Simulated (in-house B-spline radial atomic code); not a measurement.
# Solving the quasi-particle equation for 7s of Lr+

Configuration [Rn] 5f14 7s2, start Hartree-Fock; correlation leaves out the 11 deepest shells. Computed with a B-spline radial code for spherical atoms: all electrons, scalar-relativistic (spin-free one-electron X2C), finite nucleus, each spin shell either full or empty, empty states to l = 9 with an (l + 1/2)⁻⁴ tail; G0W0 by contour deformation at full frequency.

At the mean-field level ε = -13.202 eV the matrix elements are Σx = -10.012 eV, v_xc = -10.012 eV and Σc(ε) = -1.36 eV, and the slope of the correlation self-energy is dΣc/dω = -0.0447. The quasi-particle energy solves E = ε + Σx − v_xc + Σc(E).

Q: What does the linearised equation give?

A: Z = 1/(1 − dΣc/dω) = 1/1.0447 = 0.9572. The first-order shift is Σx − v_xc + Σc(ε) = -10.012 − (-10.012) + (-1.36) = -1.360 eV, so E ≈ ε + Z × shift = -13.202 + 0.9572 × (-1.360) = -14.504 eV.

Q: How does that compare with the full solution and with static screening?

A: Solving the equation at full frequency dependence gives E = -14.504 eV, where Σc = -1.302 eV and the weight is 0.957; the linearised value is off by 0 meV. Leaving Z out would give -14.562 eV. Static COHSEX puts -2.468 eV in place of Σc and gives -15.670 eV, 1.17 eV deeper.

The run behind this needed 13 s on one thread of Arm Neoverse N1. The host was shared with other jobs, which can slow a run.
